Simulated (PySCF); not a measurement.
One of the candidates below gave these computed data.

All candidates are C6H8O.

- Dipole: 1.25 D [B3LYP/def2-SVPD]
- NMR, other nuclei: isotropic shieldings of nuclei other than C and H, by class: 184 (1 O) ppm [GIAO PBE0/pcSseg-1]
- UV, first state: lowest singlet excitation: 5.55 eV (224 nm, f = 0.226) [TDDFT B3LYP/def2-SVPD]
- Rotational structure: rotational constants A, B, C: 5.875, 1.495, 1.210 GHz [PBE0-D3(BJ)/def2-SVP]
- Triplet: lowest triplet excitation (Tamm–Dancoff): 3.49 eV [TDA B3LYP/def2-SVPD]
- 13C NMR: chemical shifts (computed TMS as zero) by class: 151.2 (1 C), 97.7 (1 C), 83.0 (1 C), 82.6 (1 C), 63.5 (1 C), 16.2 (1 C) ppm [GIAO PBE0/pcSseg-1]
- 1H NMR: chemical shifts (computed TMS as zero) by class: 4.74 (1 H), 4.41 (1 H), 3.35 (2 H), 2.77 (1 H), 1.36 (3 H) ppm [GIAO PBE0/pcSseg-1]
- Valence photoelectron: vertical ionisation energy: 8.63 eV [ΔSCF B3LYP/def2-SVPD]

The electronic properties come from PySCF, for the isolated species, density fitting. Levels stand in brackets. Isolated species at its PBE0-D3(BJ)/def2-SVP geometry (one conformer only). NMR values are class means; diastereotopic atoms form classes of their own.

Question: Which candidate is it?
A. `OCC1C=CC=C1`
B. `C#CC(=C)OCC`
C. `C=C(C#CC)OC`

Answer: B. It is `C#CC(=C)OCC`. Numbering: `[CH:1]#[C:2][C:3](=[CH2:4])[O:5][CH2:6][CH3:7]`. Its formula, C6H8O, gives 3 degrees of unsaturation: 0 rings and 3 π bonds in the structure found. 6 carbons fall into 6 classes; from least to most shielded: vinylic carbon bearing oxygen [C3] (151.2 ppm), terminal =CH2 carbon [C4] (97.7 ppm), alkyne carbon [C2] (83.0 ppm), terminal alkyne carbon [C1] (82.6 ppm), sp3 carbon bound to oxygen [C6] (63.5 ppm), methyl carbon [C7] (16.2 ppm). Hydrogen classes from least to most shielded: 1 H on a terminal =CH2 carbon, C4 (4.74 ppm), 1 H on a terminal =CH2 carbon, C4 (4.41 ppm), 2 H on an sp3 carbon bound to oxygen, C6 (3.35 ppm), 1 H on a terminal alkyne carbon, C1 (2.77 ppm), 3 H on a methyl carbon, C7 (1.36 ppm). The other shieldings belong to: 184 ppm, ether oxygen [O5]. S1 is mainly HOMO→LUMO (weight 0.89); the largest Löwdin shares of the orbital it empties are 0.34 on the terminal =CH2 carbon, 0.19 on the vinylic carbon bearing oxygen, 0.15 on the ether oxygen and 0.12 on the terminal alkyne carbon, of the orbital it fills 0.24 on the terminal =CH2 carbon, 0.20 on the terminal alkyne carbon, 0.19 on the vinylic carbon bearing oxygen and 0.16 on the alkyne carbon. The optimised geometry has point group Cs and is an asymmetric top.

The others, at the same levels:
- `C=C(C#CC)OC` fails: its computed vertical ionisation energy is 8.28 eV (against 8.63 eV), rotational constant A is 7.526 GHz (against 5.875 GHz) and smallest rotational constant is 1.063 GHz (against 1.210 GHz).
- `OCC1C=CC=C1` fails: its computed lowest singlet excitation is 4.78 eV (259 nm, f = 0.054) (against 5.55 eV), lowest triplet excitation (Tamm–Dancoff) is 3.00 eV (against 3.49 eV) and rotational constant A is 4.917 GHz (against 5.875 GHz).

Each candidate is one conformer, not necessarily the lowest. Dipoles, sizes and rotational constants follow the conformer. The torsions of the flexible species, by atom-mapped SMILES:
- `[CH:1]#[C:2][C:3](=[CH2:4])[O:5][CH2:6][CH3:7]`: C2–C3–O5–C6 180°, C3–O5–C6–C7 180°
- `[CH2:1]=[C:2]([C:3]#[C:4][CH3:5])[O:6][CH3:7]`: C1–C2–O6–C7 0°
- `[OH:1][CH2:2][CH:3]1[CH:4]=[CH:5][CH:6]=[CH:7]1`: O1–C2–C3–C4 55°, H–O1–C2–C3 42°

Wall time of the runs with 15 atoms in the input: PBE0/pcSseg-1 NMR shielding, 20 s; PBE0-D3(BJ)/def2-SVP geometry optimisation (3 runs), 36 to 44 s each; TDDFT B3LYP/def2-SVPD (3 runs), 52 to 70 s each. They ran on one thread (processor not recorded). The times give a sense of scale, and aren't a controlled comparison.
